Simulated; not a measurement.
The aluminium ion Al5+, 8 electrons, occupied as [He] 2s2 2p3.5 3s0.5 (fractional occupations, a model configuration).

Calculated with a radial shooting solver on a logarithmic mesh with Libxc functionals: Dirac Kohn-Sham, LDA (Slater exchange, Perdew-Wang correlation), spin-unpolarised, spherical densities, finite nucleus; open shells fill j = l - 1/2 first; Fermi nuclear charge, rms radius 3.061 fm.

Energy parts (hartree):
total: -227.48547
kinetic: 227.96065
electron-nucleus: -510.81395
Hartree: 69.30710
exchange-correlation: -13.93927

Orbitals (lengths in bohr, moments of r in powers of bohr; <r^-3> diverges for s and p1/2; r(max) is where P^2 peaks):
[
 {"orbital": "1s1/2", "occ.": "2", "eigenvalue (hartree)": "-60.55746", "r(max)": "0.07859", "<r^2>": "0.01951", "<r^-3>": "-", "<r^4>": "0.0009841", "small-component weight": "2.10e-03"},
 {"orbital": "2s1/2", "occ.": "2", "eigenvalue (hartree)": "-8.13228", "r(max)": "0.4769", "<r^2>": "0.3975", "<r^-3>": "-", "<r^4>": "0.2790", "small-component weight": "3.37e-04"},
 {"orbital": "2p1/2", "occ.": "2", "eigenvalue (hartree)": "-6.87115", "r(max)": "0.3971", "<r^2>": "0.3440", "<r^-3>": "-", "<r^4>": "0.2444", "small-component weight": "3.21e-04"},
 {"orbital": "2p3/2", "occ.": "1.5", "eigenvalue (hartree)": "-6.85047", "r(max)": "0.3984", "<r^2>": "0.3460", "<r^-3>": "44.55", "<r^4>": "0.2470", "small-component weight": "3.20e-04"},
 {"orbital": "3s1/2", "occ.": "0.5", "eigenvalue (hartree)": "-2.54298", "r(max)": "1.477", "<r^2>": "2.959", "<r^-3>": "-", "<r^4>": "13.04", "small-component weight": "9.00e-05"},
 {"orbital": "3p1/2", "occ.": "0", "eigenvalue (hartree)": "-2.21878", "r(max)": "1.513", "<r^2>": "3.184", "<r^-3>": "-", "<r^4>": "15.57", "small-component weight": "8.23e-05"},
 {"orbital": "3p3/2", "occ.": "0", "eigenvalue (hartree)": "-2.21528", "r(max)": "1.516", "<r^2>": "3.194", "<r^-3>": "7.533", "<r^4>": "15.67", "small-component weight": "8.22e-05"},
 {"orbital": "3d3/2", "occ.": "0", "eigenvalue (hartree)": "-1.78910", "r(max)": "1.394", "<r^2>": "3.167", "<r^-3>": "0.7642", "<r^4>": "16.87", "small-component weight": "6.28e-05"},
 {"orbital": "3d5/2", "occ.": "0", "eigenvalue (hartree)": "-1.78870", "r(max)": "1.395", "<r^2>": "3.169", "<r^-3>": "0.7622", "<r^4>": "16.89", "small-component weight": "6.28e-05"},
 {"orbital": "4s1/2", "occ.": "0", "eigenvalue (hartree)": "-1.20204", "r(max)": "3.167", "<r^2>": "11.54", "<r^-3>": "-", "<r^4>": "185.0", "small-component weight": "4.16e-05"},
 {"orbital": "4f5/2", "occ.": "0", "eigenvalue (hartree)": "-0.87570", "r(max)": "2.769", "<r^2>": "11.07", "<r^-3>": "0.07256", "<r^4>": "183.6", "small-component weight": "2.75e-05"},
 {"orbital": "4f7/2", "occ.": "0", "eigenvalue (hartree)": "-0.87566", "r(max)": "2.770", "<r^2>": "11.07", "<r^-3>": "0.07253", "<r^4>": "183.6", "small-component weight": "2.75e-05"}
]

The highest occupied level is 3s1/2 at -69.198 eV. The density falls to 0.001 e/bohr^3 at r = 2.55 bohr.

Run time: the run behind this took 0.08 s of wall time on one thread of Arm Neoverse N1. The host was shared, so the time is rough.
